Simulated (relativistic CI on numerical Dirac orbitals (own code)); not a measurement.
Th LIII: computed level list

Computed by Dirac-Coulomb-Breit CI, orbitals from a KLI potential per configuration, QED by a radiative potential, unscaled Slater integrals (own radial code, finite nucleus).

Configuration list (outside the closed core [Ar] 3d10): 4s2.4p6.4d2, 4s2.4p6.4d.4f, 4s2.4p5.4d3, 4s2.4p5.4d2.4f, 4s.4p6.4d3, 4s.4p6.4d2.4f, 4s2.4p6.4f.5s, 4s2.4p6.4d.5s, 4s2.4p6.4d.5p, 4s2.4p6.4d.5d, 4p6.4d3.4f, 4s2.4p5.4d2.5s, 4s2.4p6.4d.5f, 4s.4p6.4d.4f.5s, 4s2.4p6.4d.5g, 4s2.4p6.5s.5p, 4s2.4p5.4d2.5d, 4s.4p6.4d2.5s, 4s2.4p6.4d.6s, 4s2.4p6.4d.6d, 4s2.4p6.4f2, 4s2.4p5.4f3, 4s.4p6.4f3, 4p6.4d4, 4p5.4d5, 4p5.4d4.4f, 4s2.4p6.4f.5p, 4s2.4p5.4f2.5p, 4s.4p6.4f2.5p, 4s2.4p6.5s2, 4s2.4p5.4f.5s2, 4s.4p6.4f.5s2, 4s2.4p6.5p2, 4s2.4p5.4f.5p2, 4s.4p6.4f.5p2, 4p6.4d3.5s, 4p5.4d4.5s, 4p5.4d3.4f.5s, 4s.4p6.4d.5s2, 4s.4p5.4d.4f.5s2, 4p6.4d.4f.5s2. Double excitations out of closed p, d and f shells are left out; levels of such configurations are missing from the list, as are those of other unlisted configurations, and high levels can miss mixing partners. These lack a partner that the ground configuration has and come out too high: 4s2.4p5.4d2.5s, 4s2.4p5.4d2.5d, 4s.4p6.4d2.5s.

The lowest level is 4s2.4p6.4d2 3F_2, with 71 % of that term; Hund's rules for 4s2.4p6.4d2 give 3F with J = 2, in agreement.

```tsv
No.	Configuration	Term	J	E (cm⁻¹)	%	Next component (%)	Lifetime (s)
1	4s2.4p6.4d2	3F	2	0	71	24 1D	
2	4s2.4p6.4d2	3P	0	97838	68	32 1S	1.22e-01
3	4s2.4p6.4d2	3F	3	415161	99	1 4s2.4p5.4d2.4f 3F	7.65e-07
4	4s2.4p6.4d2	3P	2	457862	50	28 1D	1.61e-06
5	4s2.4p6.4d2	3P	1	474211	99		1.36e-06
6	4s2.4p6.4d2	1G	4	475020	73	27 3F	4.89e-04
7	4s2.4p6.4d2	3F	4	864972	73	27 1G	5.81e-07
8	4s2.4p6.4d2	1D	2	899437	47	46 3P	5.53e-07
9	4s2.4p6.4d2	1S	0	1004883	68	32 3P	3.90e-07
10	4s2.4p5.4d3	3D°	2	1771914	28	19 5F°	7.78e-11
11	4s2.4p5.4d3	5D°	1	1798182	27	22 3P°	5.29e-11
12	4s2.4p5.4d3	5D°	0	1811994	47	46 3P°	3.48e-09
13	4s2.4p5.4d3	3F°	3	1825791	25	18 3G°	1.77e-10
14	4s2.4p5.4d3	5F°	3	2139597	37	24 5D°	1.14e-10
15	4s2.4p5.4d3	5S°	2	2167180	28	22 3P°	7.96e-11
16	4s2.4p5.4d3	5G°	4	2170337	32	23 5F°	1.87e-10
17	4s2.4p5.4d3	5D°	2	2193285	38	36 3F°	5.10e-11
18	4s2.4p5.4d3	5D°	1	2199809	40	34 3D°	5.92e-11
19	4s2.4p5.4d3	3G°	5	2210383	32	32 3H°	8.69e-11
20	4s2.4p5.4d3	3P°	0	2213034	39	38 5D°	8.27e-11
21	4s2.4p5.4d3	3G°	3	2214282	44	23 3F°	7.40e-11
22	4s2.4p5.4d3	3F°	4	2215407	30	19 3H°	1.07e-10
23	4s2.4p5.4d3	3H°	6	2218340	43	25 3I°	8.61e-03
24	4s2.4p5.4d3	3G°	4	2252361	33	22 3F°	2.18e-10
25	4s2.4p5.4d3	3D°	2	2258783	32	24 1D°	1.09e-10
26	4s2.4p5.4d3	3S°	1	2259854	33	26 3P°	4.01e-11
27	4s2.4p5.4d3	3G°	3	2265840	26	21 3F°	7.22e-11
28	4s2.4p5.4d3	3G°	5	2297956	31	31 1H°	2.50e-10
29	4s2.4p5.4d3	3G°	3	2324058	46	22 4s2.4p6.4d.4f 3G°	2.76e-12
30	4s2.4p5.4d3	3F°	4	2333598	38	22 5D°	5.58e-10
```

Energies count from the lowest computed level; ° marks odd parity; lifetimes are radiative, by E1, M1, E2, M2, E3 decay to levels of this space only.

The mean weight of the leading LS term, summed over parents, in these 30 levels is 46 %, and that of the leading jj configuration (from the same eigenvectors) 97 %, so jj coupling describes them better and the LS labels are nominal.

At this charge energies of transitions that change n are usually good to better than 1 %, and those within a shell (Δn = 0) to a few per cent.

LS names give the leading component of a level, which can be under half, so a name can repeat, a term be missing and a line seem to break the LS rules.

The run behind this took 15 s on one thread of Arm Neoverse V2. The host was shared with other jobs.
